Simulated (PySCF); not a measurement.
One of the candidates below gave these computed data.

All candidates are C5H4F2O2.

* NMR, other nuclei: isotropic shieldings of nuclei other than C and H, by class: -396 (1 O), 144 (1 O), 283 (2 F) ppm [GIAO PBE0/pcSseg-1]
* Dipole: 1.30 D [PBE0/pcSseg-1]
* 13C NMR: chemical shifts (computed TMS as zero) by class: 187.6 (1 C), 164.9 (1 C), 143.8 (1 C), 128.2 (1 C), 11.1 (1 C) ppm [GIAO PBE0/pcSseg-1]
* 1H NMR: chemical shifts (computed TMS as zero) by class: 9.84 (1 H), 2.31 (3 H) ppm [GIAO PBE0/pcSseg-1]
* Rotational structure: rotational constants A, B, C: 2.962, 1.162, 0.981 GHz [GFN2-xTB]

The electronic properties come from PySCF, for the isolated species, density fitting. Levels stand in brackets. Geometry: GFN2-xTB, one conformer, isolated molecule. GFN2-xTB frequencies show an imaginary mode (120i cm⁻¹), so this geometry is no minimum at that level. Each NMR value is the plain mean over a class of atoms that symmetry, rotation or inversion makes alike.

Question: Which candidate is it?
A. `CC1=C(C=O)OC1(F)F`
B. `FC(F)Oc1ccoc1`
C. `C=C(CC(=O)F)C(=O)F`

Answer: A. It is `CC1=C(C=O)OC1(F)F`. Numbering: `[CH3:1][C:2]1=[C:3]([CH:4]=[O:5])[O:6][C:7]1([F:8])[F:9]`. Its formula, C5H4F2O2, gives 3 degrees of unsaturation: 1 ring and 2 π bonds in the structure found. 5 carbons fall into 5 classes; from least to most shielded: aldehyde carbon [C4] (187.6 ppm), vinylic carbon bearing oxygen [C3] (164.9 ppm), fully substituted alkene carbon [C2] (143.8 ppm), CF2 carbon [C7] (128.2 ppm), allylic carbon [C1] (11.1 ppm). Hydrogen classes from least to most shielded: 1 H on an aldehyde carbon, C4 (9.84 ppm), 3 H on an allylic carbon, C1 (2.31 ppm). The other shieldings belong to: -396 ppm, aldehyde oxygen [O5]; 144 ppm, cyclic ether oxygen [O6]; 283 ppm, fluorine of a CF2 group [F8/F9]. The optimised geometry has point group Cs and is an asymmetric top.

The others, at the same levels:
- `C=C(CC(=O)F)C(=O)F` fails: its computed 13C shifts are 171.5 (1 C), 165.7 (1 C), 151.2 (1 C), 134.0 (1 C), 34.6 (1 C) ppm, 1H shifts are 7.55 (1 H), 6.83 (1 H), 3.76 (2 H) ppm and rotational constant A is 3.340 GHz (against 2.962 GHz).
- `FC(F)Oc1ccoc1` fails: its computed 13C shifts are 151.2 (1 C), 146.3 (1 C), 133.7 (1 C), 123.7 (1 C), 107.8 (1 C) ppm, 1H shifts are 7.60 (1 H), 7.42 (1 H), 6.75 (1 H), 6.53 (1 H) ppm and rotational constant A is 4.856 GHz (against 2.962 GHz).

Each candidate is one conformer, not necessarily the lowest. Dipoles, sizes and rotational constants follow the conformer. The torsions of the flexible species, by atom-mapped SMILES:
- `[CH3:1][C:2]1=[C:3]([CH:4]=[O:5])[O:6][C:7]1([F:8])[F:9]`: C2–C3–C4–O5 0°
- `[CH2:1]=[C:2]([CH2:3][C:4](=[O:5])[F:6])[C:7](=[O:8])[F:9]`: C1–C2–C3–C4 56°, C2–C3–C4–O5 -5°, C1–C2–C7–O8 -178°
- `[F:1][CH:2]([F:3])[O:4][c:5]1[cH:6][cH:7][o:8][cH:9]1`: F1–C2–O4–C5 78°, C2–O4–C5–C6 -15°

Timing: 5 timed runs behind this (inputs of 13 atoms) took 23 to 77 s of wall time each (median 44 s), on one thread of Arm Neoverse N1 or Arm Neoverse V2 (where recorded). Some hosts were shared with other jobs, which can slow a run.
